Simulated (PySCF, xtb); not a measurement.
bifluoride (F2H), SMILES F.[F-] (of its parts, which are bonded in the computed structure), charge -1, multiplicity 1.

GFN2-xTB run with xtb at its own geometry gives an orbital gap of 17.44 eV.

Coordinates come from a B3LYP-D3(BJ)/def2-TZVPD optimisation.

Q: What does PySCF with ωB97X/def2-TZVPD give? (The exact figures need the calculation; the answer reports its results.)

A: gap 12.84 eV (levels -5.51 and 7.33 eV).
